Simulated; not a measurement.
Reactions of CH$_{7}$BOSi (`BOC[SiH3]`).

Gas-phase electronic energies from the program, PBE0-D4/def2-TZVP geometries. CBS: MP2 limit from def2 TZ/QZ plus the TZ coupled-cluster correction, frozen cores. This one scheme is used for every species. DFT in def2-TZVPP. Elements past krypton have def2 core potentials. For Br, Ge, I, Sb, Se outer-core shells are correlated without core-valence functions, which leaves a few kJ/mol of doubt a bond. Scalar relativity is left out up to krypton. Each species was taken in one conformer, which may not be the lowest.

| reaction | ωB97X-V (kJ/mol) | CCSD(T)/CBS(def2) (kJ/mol) |
| --- | --- | --- |
| `BOC[SiH3]` + NH₃ → `BOCN` + SiH₄ | 16 | 23 |
| `BOC[SiH3]` + `NC[SeH]` → `NC[Se][SiH3]` + `BOC` | -87 | -90 |
| `BOC[SiH3]` + `C=C=C(O)Cl` → `C=C=C(Cl)O[SiH3]` + `BOC` | -101 | -104 |
| `BOC[SiH3]` + `NB(O)O` → `NB(O)O[SiH3]` + `BOC` | -108 | -110 |
| `BOC[SiH3]` + `FBOC[SiH3]` → `[SiH3]BOC[SiH3]` + `BOCF` | 206 | 214 |
| `BOC[SiH3]` + `ClCI` → `[SiH3]C(Cl)I` + `BOC` | -12 | -18 |
| `BOC[SiH3]` + `CCCCCS` → `BOC[SiH2]C` + `CCCCS` | -45 | -46 |
| `BOC[SiH3]` + `[Br][Al]1[NH][SiH2]1` → `BOC[SiH2]Br` + `[NH]1[AlH][SiH2]1` | 62 | 63 |
| `BOC[SiH3]` + `[F][SbH][F]` → `[F][SbH][SiH3]` + `BOCF` | 70 | 73 |
| `BOC[SiH3]` + `[OH][GeH3]` → `[SiH3][O][GeH3]` + `BOC` | -119 | -121 |

Largest T1 diagnostic: 0.015, for `[F][SbH][F]`.

Wall times of runs on species here (4 to 18 atoms): PBE0-D4/def2-TZVPP single point (26 runs), 0.4 to 5 s each on 2 to 4 threads, plus one NVIDIA H100 GPU for one of the runs; PBE0-D4/def2-TZVP vibrational analysis (22 runs), 7.5 s to 4.7 min each on 2 to 4 threads. They ran on various AMD EPYC, Arm Neoverse and Intel Xeon processors (where recorded). Some hosts and some GPUs were shared, and the program was a development build.
